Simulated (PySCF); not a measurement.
A series of derivatives of C1C[SiH2]N[SiH2]1

Parent skeleton `[CH2:1]1[CH2:2][SiH2:3][NH:4][SiH2:5]1`; one hydrogen on atom 1 is replaced by X. Hydrogens on one atom are averaged.

[PySCF 2.14: coordinates at the PBE0-D3(BJ)/def2-SVP level; PBE0/pcSseg-1 with gauge-including orbitals; non-relativistic; fast rotation and ring inversion assumed for equivalent nuclei; one conformer; isolated molecule]

δ = σ(ref) − σ, references computed at the same level: $^{13}$C (σref 184.41) and $^{29}$Si (σref 351.99) and $^{1}$H (σref 31.27) vs TMS; $^{15}$N (σref 265.67) against NH3.

Parent (X = H): C1 6.0, C2 6.0, Si3 -18.6, N4 8.2, Si5 -18.6, H(C1) 1.03, H(C2) 1.03, H(Si3) 4.87, H(Si5) 4.87 ppm. Effects are Δδ = δ(X) − δ(H), positive for deshielding.

Task: Give Δδ (ppm) for X = N-pyrrolyl, CCl3, CH=NMe, N(SiH3)2, BMe2, SO2CH3, OC2H5.

Result: 
| X | SMILES | C1 | C2 | Si3 | N4 | Si5 | H(C1) | H(C2) | H(Si3) | H(Si5) |
| --- | --- | --- | --- | --- | --- | --- | --- | --- | --- | --- |
| N-pyrrolyl | c1ccn([C@@H]2C[SiH2]N[SiH2]2)c1 | +40.0 | +13.3 | -2.0 | +0.3 | -6.2 | +2.70 | +0.52 | +0.13 | +0.08 |
| CCl3 | ClC(Cl)(Cl)[C@H]1C[SiH2]N[SiH2]1 | +46.6 | +6.5 | +3.9 | +3.8 | -1.5 | +1.58 | +0.49 | +0.15 | +0.15 |
| CH=NMe | C/N=C/[C@@H]1C[SiH2]N[SiH2]1 | +26.5 | +5.0 | +1.7 | +0.7 | -1.7 | +1.51 | +0.09 | +0.11 | -0.13 |
| N(SiH3)2 | [SiH3]N([SiH3])[C@@H]1C[SiH2]N[SiH2]1 | +38.0 | +7.5 | -3.6 | -1.0 | -12.8 | +1.75 | +0.47 | +0.07 | +0.14 |
| BMe2 | CB(C)[C@H]1C[SiH2]N[SiH2]1 | +27.3 | +4.0 | +3.4 | +1.3 | -2.6 | +1.15 | +0.18 | +0.07 | -0.17 |
| SO2CH3 | CS(=O)(=O)[C@H]1C[SiH2]N[SiH2]1 | +48.0 | +2.8 | +4.2 | +3.5 | -1.1 | +1.84 | +0.30 | +0.17 | +0.20 |
| OC2H5 | CCO[C@@H]1C[SiH2]N[SiH2]1 | +62.9 | +7.3 | -1.2 | -1.3 | -4.4 | +2.59 | +0.37 | +0.10 | -0.07 |

Task: Which position responds most, and to which substituents?

Result: C1: from +26.5 ppm with CH=NMe to +62.9 ppm with OC2H5.

Experimental scales use liquid or dissolved standards, which lie at an offset from isolated NH3 (liquid NH3: subtract about 20 ppm). Unscaled 15N shifts of sp2 nitrogen come out 20 to 40 ppm too high even then.

Run times: 8 timed runs behind this (PBE0/pcSseg-1 NMR shielding; inputs of 14 to 22 atoms) took 16 s to 2.1 min of wall time each (median 87 s), on one thread of Arm Neoverse N1 or Arm Neoverse V2 (where recorded). Some hosts were shared with other jobs, which can slow a run.
